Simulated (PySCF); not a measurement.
**[Tm(CH3)3]− at several levels of theory**

Computed with PySCF 2.14.0 (density fitting, no spin-orbit coupling) at the geometry relaxed with PBE0:

```xyz
13
[Tm(CH3)3]− (singlet in the valence; each metal's 4f electrons, 13 of them, lie in its core potential, out of spins and levels)
Tm    0.0000    0.0000   -0.0072
C     2.6351   -0.0038    0.0043
H     3.0920    0.7016   -0.7252
H     3.0692    0.2912    0.9863
H     3.0909   -0.9928   -0.2234
C    -1.3143    2.2840    0.0043
H    -2.1536    2.3269   -0.7252
H    -1.7867    2.5124    0.9863
H    -0.6857    3.1732   -0.2234
C    -1.3209   -2.2802    0.0043
H    -0.9384   -3.0286   -0.7252
H    -1.2824   -2.8036    0.9863
H    -2.4052   -2.1804   -0.2234
```

```json
{"level": "PBE0", "basis": "Tm lcecp-0-SVP with ECP59, C def2-SVP, H def2-SVP", "state": "singlet", "HOMO (eV)": "–", "gap (eV)": "–", "charge on Tm1 (e)": "0.60", "population of f-type functions on Tm1 (polarisation alone where 4f lies in the core)": "0.01", "dipole about the centre of mass (D)": "0.04", "largest force component (eV/Å)": "0.01"}
{"level": "revPBE", "basis": "the same", "state": "singlet", "HOMO (eV)": "–", "gap (eV)": "–", "charge on Tm1 (e)": "0.48", "population of f-type functions on Tm1 (polarisation alone where 4f lies in the core)": "0.01", "dipole about the centre of mass (D)": "0.04", "largest force component (eV/Å)": "0.29"}
{"level": "PBE0", "basis": "Tm lcecp-0-TZVP with ECP59, C def2-TZVP, H def2-TZVP", "state": "singlet", "HOMO (eV)": "–", "gap (eV)": "–", "charge on Tm1 (e)": "1.37", "population of f-type functions on Tm1 (polarisation alone where 4f lies in the core)": "0.01", "dipole about the centre of mass (D)": "0.05", "largest force component (eV/Å)": "0.34"}
```

In the lcecp rows the 4f levels are missing from HOMO and gap, and the state counts the valence alone.

Charges are Mulliken's, which hang on the basis. The relaxation used the grid (50, 194), these runs (75, 302) or, all-electron (x2c bases, spin-free X2C Hamiltonian), (99, 590).

Problem. What does TPSS with Tm lcecp-0-SVP with ECP59, C def2-SVP, H def2-SVP give here?

Solution. state singlet, charge on Tm1 (e) 0.54, population of f-type functions on Tm1 (polarisation alone where 4f lies in the core) 0.01, dipole about the centre of mass (D) 0.04, largest force component (eV/Å) 0.20. Time: 12 s on 2 threads of Intel(R) Xeon(R) 6975P-C (Granite Rapids), on a shared host, from an already converged density.

A frequency check found unstable modes (3, the lowest at -37 cm⁻¹), so the relaxed geometry is a saddle point, or these are noise. An lcecp potential fixes the number of 4f electrons, so in runs with it no electron can move into or out of that shell.
